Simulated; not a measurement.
Calculated with an electronic-structure code (gas phase, PBE0-D4/def2-TZVP geometries, no zero-point term in ΔE). CCSD(T)/CBS adds triple-zeta CCSD(T) − MP2 to the extrapolated MP2 energy (def2 sets, frozen cores). Functionals use def2-TZVPP. B3LYP here is the variant with VWN-RPA as its local correlation; programs differ in this. Elements past krypton have def2 core potentials. For Se, Sn outer-core shells are correlated without core-valence functions, which leaves a few kJ/mol of doubt a bond. Scalar relativity is left out up to krypton. One conformer a species, not always the lowest.

`FC[S][SnH3]` + `[SiH3][SeH]` → `FC[Se][SiH3]` + `[SH][SnH3]`  (substitution at a C–S bond)

(1) Is it downhill or uphill in electronic energy at CCSD(T)/CBS, and by how much? (Estimate.)

(2) What do these levels give: r2SCAN-D4, PBE0-D4, B3LYP-D4, ωB97X-V, ωB97M-V, PBE0, B3LYP, CCSD/def2-TZVPP, CCSD(T)/def2-TZVPP, HF/def2-QZVPP, SCS-MP2/def2-QZVPP, CCSD/CBS(def2)? (An estimate is asked.)

Largest T1 diagnostic among the species: 0.013.

## Answers

(1) The calculation gave: Nearly level: ΔE = +0.4 kJ/mol.

(2) The program gave: r2SCAN-D4 0.0, PBE0-D4 0.1, B3LYP-D4 -0.8, ωB97X-V 0.9, ωB97M-V 0.6, PBE0 -0.2, B3LYP -1.4, CCSD/def2-TZVPP -2.2, CCSD(T)/def2-TZVPP -2.1, HF/def2-QZVPP -0.5, SCS-MP2/def2-QZVPP -1.1, CCSD/CBS(def2) 0.3 kJ/mol.

Wall times of runs on species here (6 to 9 atoms): PBE0-D4/def2-TZVPP single point (4 runs), 1 to 3.9 s each on 2 to 4 threads; PBE0-D4/def2-TZVP vibrational analysis (2 runs), 25 to 33 s each on 2 threads. They ran on AMD EPYC 7B13 or AMD EPYC 7R13 (where recorded). Some hosts were shared, so the times are rough. The program was a development build.
